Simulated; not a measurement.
Correlation energies from several functionals, in hartree. Species: Ar [Ar]; Ag+ [Kr] 4d10; In+ [Kr] 4d10 5s2; Se23+ [Ne] 3s1; Mc [Rn] 5f14 6d10 7s2 7p3. All-electron calculation, non-relativistic Kohn-Sham, r2SCAN, spin-polarised, spherical densities, point nucleus; meta-GGA in the generalised Kohn-Sham scheme. Program: a radial shooting solver on a logarithmic mesh with Libxc functionals. Every spin shell is full or empty, so the densities are truly spherical. Functionals are evaluated on that one density, not self-consistently.

functional        Ar      Ag+      In+     Se23+       Mc
PW92         -1.4244  -4.4129  -4.6157   -1.2372  -12.517
VWN5         -1.4309  -4.4324  -4.6359   -1.2420  -12.565
PZ           -1.4225  -4.4105  -4.6139   -1.2385  -12.534
Wigner      -0.93022  -2.4694  -2.5716  -0.57050  -6.1781
PBEsol      -0.81843  -2.7819  -2.9084  -0.54172  -8.4614
AM05         -1.2945  -4.1084  -4.2983   -1.1207  -11.885
revTPSS     -0.72755  -2.4911  -2.6040  -0.45974  -7.6651
B95         -0.81696  -2.9827  -3.1312  -0.66600  -9.5387

Time and hardware: 5 timed runs behind this took 0.15 to 0.51 s of wall time each (median 0.3 s), on one thread (processor not recorded).
